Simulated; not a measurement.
Values are calculated unless marked as measured or tabulated.
Ionisation ladder of praseodymium, from Pr44+ to Pr58+. Each ion is in the ground configuration listed by NIST, and IE = E(next ion) - E(this ion), with E = 0 for the bare nucleus. Code: a radial shooting solver on a logarithmic mesh with Libxc functionals. Model: scalar-relativistic Kohn-Sham, r2SCAN, spin-polarised, spherical densities, finite nucleus; open shells are filled with parallel spins first (spin-orbit coupling, left out, can overturn this in heavy ions); meta-GGA in the generalised Kohn-Sham scheme; Fermi nuclear charge, rms radius 4.8919 fm.

species  configuration  E (hartree)  IE, Delta-SCF (eV)  -e(HOMO) (eV)     HOMO  IE, NIST (eV)    kind  error (eV)
Pr44+     [Ne] 3s2 3p3   -7442.8220              3569.5         3525.3    3p up           3512  theory       +57.5
Pr45+     [Ne] 3s2 3p2   -7311.6436              3659.9         3616.0    3p up           3729  theory       -69.1
Pr46+     [Ne] 3s2 3p1   -7177.1463              3748.3         3705.7    3p up           3832  theory       -83.7
Pr47+         [Ne] 3s2   -7039.3996              4035.1         4002.2       3s           4030  theory        +5.1
Pr48+         [Ne] 3s1   -6891.1114              4134.9         4101.8    3s up           4130  theory        +4.9
Pr49+             [Ne]   -6739.1557              9555.1         9435.1       2p           9378  theory      +177.1
Pr50+     [He] 2s2 2p5   -6388.0134              9799.0         9680.7  2p down           9632  theory      +167.0
Pr51+     [He] 2s2 2p4   -6027.9064             10036.0         9922.1  2p down           9913  theory      +123.0
Pr52+     [He] 2s2 2p3   -5659.0914             10392.1        10266.9    2p up          10175  theory      +217.1
Pr53+     [He] 2s2 2p2   -5277.1887             10645.1        10521.6    2p up          10959  theory      -313.9
Pr54+     [He] 2s2 2p1   -4885.9900             10890.8        10771.9    2p up          11262  theory      -371.2
Pr55+         [He] 2s2   -4485.7609             11657.3        11575.6       2s          11641  theory       +16.3
Pr56+         [He] 2s1   -4057.3615             11909.7        11826.9    2s up        11895.9  theory       +13.8
Pr57+             [He]   -3619.6868               48710          48357       1s        48571.7  theory      +138.5
Pr58+              1s1   -1829.6187               49786          49429    1s up        49722.4  theory       +64.0

Reference values: NIST Atomic Spectra Database (exp. = measured, semi-emp. = semi-empirical, theory = theoretical value adopted there). The ionisation energy per charge of the ion left behind rises most, in proportion, at Pr57+ ([He]), from 208.94 to 839.83 eV. Open shells are spherical and high-spin; term and fine-structure splittings are not resolved. Spin-orbit splitting is averaged out at the scalar-relativistic level.

Time and hardware: 15 timed runs behind this needed 0.02 to 0.1 s of wall time each (median 0.07 s), on one thread (processor not recorded).
